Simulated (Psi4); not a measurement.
C2F2N, doublet (typed; the unrestricted solution is spin-contaminated), at a GFN2-xTB geometry.

Here is a job for Psi4.
```
memory 2 GB

molecule mol {
0 2
C     0.002648   -0.068288   -0.335192
C    -0.007926    0.204371    1.003159
F     1.103691   -0.189634   -1.050853
F    -1.087030   -0.239978   -1.057905
N    -0.016898    0.435715    2.138718
}

set {
  basis def2-sv(p)
  reference uhf
}

energy('scf')
print_variables()
```

What does this run give for the total energy, dipole moment, nuclear repulsion energy?


```yaml
total_energy: -328.7199 Eh
dipole_moment: 1.22 D
nuclear_repulsion_energy: 148.3478 Eh
```

These values belong to the state on which the SCF converged, which isn't shown to be the lowest.
